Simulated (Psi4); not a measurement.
CF2I, charge +1, singlet, at a GFN2-xTB geometry (a state made from the parent by changing its charge) (all electrons, no relativity); Psi4 with R2SCAN/STO-3G.

Psi4 was given this input:
```
memory 2 GB

molecule mol {
1 1
F    -1.933294   -1.016623   -0.002340
C    -1.228301    0.027415   -0.008721
F    -1.885852    1.101864   -0.024776
I     0.787587   -0.017578    0.005592
}

set {
  basis sto-3g
  reference rks
  scf_type pk
  puream true
  d_convergence 1e-8
  dft_radial_points 99
  dft_spherical_points 590
}

energy('r2scan')
print_variables()
```

### Question
What does Psi4 print? Leave out banner, timings and long lists.

### Answer

```
   => Loading Basis Set <=

    Name: STO-3G
    Role: ORBITAL
    Keyword: BASIS

         ---------------------------------------------------------
                                   SCF
               by Justin Turney, Rob Parrish, Andy Simmonett
                          and Daniel G. A. Smith
                              RKS Reference
         ---------------------------------------------------------

  ==> Geometry <==

    Molecular point group: c1
    Full point group: C1

    Geometry (in Angstrom), charge = 1, multiplicity = 1:

       Center              X                  Y                   Z               Mass
    ------------   -----------------  -----------------  -----------------  -----------------
         F           -2.004808604032    -1.015027172509    -0.002847837522    18.998403162730
         C           -1.299815604032     0.029010827491    -0.009228837522    12.000000000000
         F           -1.957366604032     1.103459827491    -0.025283837522    18.998403162730
         I            0.716072395968    -0.015982172509     0.005084162478   126.904471900000

  Running in c1 symmetry.

  Rotational constants: A =      0.39518  B =      0.07186  C =      0.06080 [cm^-1]
  Rotational constants: A =  11847.10014  B =   2154.20895  C =   1822.76735 [MHz]
  Nuclear repulsion =  323.216222483166803

  Charge       = 1
  Multiplicity = 1
  Electrons    = 76
  Nalpha       = 38
  Nbeta        = 38

  ==> Algorithm <==

  SCF Algorithm Type is PK.
  DIIS enabled.
  MOM disabled.
  Fractional occupation disabled.
  Guess Type is SAD.
  Energy threshold   = 1.00e-06
  Density threshold  = 1.00e-08
  Integral threshold = 1.00e-12

  ==> Primary Basis <==

  Basis Set: STO-3G
    Blend: STO-3G
    Number of shells: 20
    Number of basis functions: 42
    Number of Cartesian functions: 44
    Spherical Harmonics?: true
    Max angular momentum: 2

  ==> DFT Potential <==

   => LibXC <=

    Version 7.1.2
    S. Lehtola, C. Steigemann, M. J. T. Oliveira, and M. A. L. Marques,  SoftwareX 7, 1–5 (2018) (10.1016/j.softx.2017.11.002)

   => Composite Functional: R2SCAN <=

    r2SCAN Meta-GGA XC Functional  (0.1021/acs.jpclett.0c02405)
    J. W. Furness, A. D. Kaplan, J. Ning, J. P. Perdew, J. Sun  J. Phys. Chem. Lett.  11, 8208–8215, 2020

    Deriv               =              1
    GGA                 =           TRUE
    Meta                =           TRUE

    Exchange Hybrid     =          FALSE
    MP2 Hybrid          =          FALSE

[...]
   @RKS iter   5: -7087.12279166841745   -8.12863e-03   8.27436e-05 DIIS
   @RKS iter   6: -7087.12280424466280   -1.25762e-05   7.80325e-06 DIIS
   @RKS iter   7: -7087.12280434794866   -1.03286e-07   2.70292e-06 DIIS
   @RKS iter   8: -7087.12280436490710   -1.69584e-08   1.48625e-07 DIIS
   @RKS iter   9: -7087.12280436495166   -4.45652e-11   6.77490e-08 DIIS
   @RKS iter  10: -7087.12280436495985   -8.18545e-12   3.87936e-09 DIIS
  Energy and wave function converged.

  ==> Post-Iterations <==

   Electrons on quadrature grid:
      Ntotal   =   75.9999992979 ; deviation = -7.021e-07

    Orbital Energies [Eh]
    ---------------------

    Doubly Occupied:

[...]
    Virtual:

[...]
      42A      0.056758

    Final Occupation by Irrep:
              A
    DOCC [    38 ]
    NA   [    38 ]
    NB   [    38 ]

  @RKS Final Energy: -7087.12280436495985

   => Energetics <=

    Nuclear Repulsion Energy =            323.2162224831668027
    One-Electron Energy =              -10385.7643901760129665
    Two-Electron Energy =                3177.9070607488361020
    DFT Exchange-Correlation Energy =    -202.4816974209489047
    Empirical Dispersion Energy =           0.0000000000000000
    VV10 Nonlocal Energy =                  0.0000000000000000
    Total Energy =                      -7087.1228043649598476

Computation Completed

Properties will be evaluated at   0.000000,   0.000000,   0.000000 [a0]

Properties computed using the SCF density matrix

 Multipole Moments:

 ------------------------------------------------------------------------------------
     Multipole            Electronic (a.u.)      Nuclear  (a.u.)        Total (a.u.)
 ------------------------------------------------------------------------------------

 L = 1.  Multiply by 2.5417464519 to convert [e a0] to [Debye]
 Dipole X            :          9.0040120          -10.4060292           -1.4020172
 Dipole Y            :         -0.2009626            0.2322544            0.0312918
 Dipole Z            :          0.0639291           -0.0738835           -0.0099544
 Magnitude           :                                                    1.4024017

 ------------------------------------------------------------------------------------

  Variable Map:
  ----------------------------------------------------------------------------
[...]
  Array Variable Map:
  ----------------------------------------------------------------------------
[...]
[...]
```
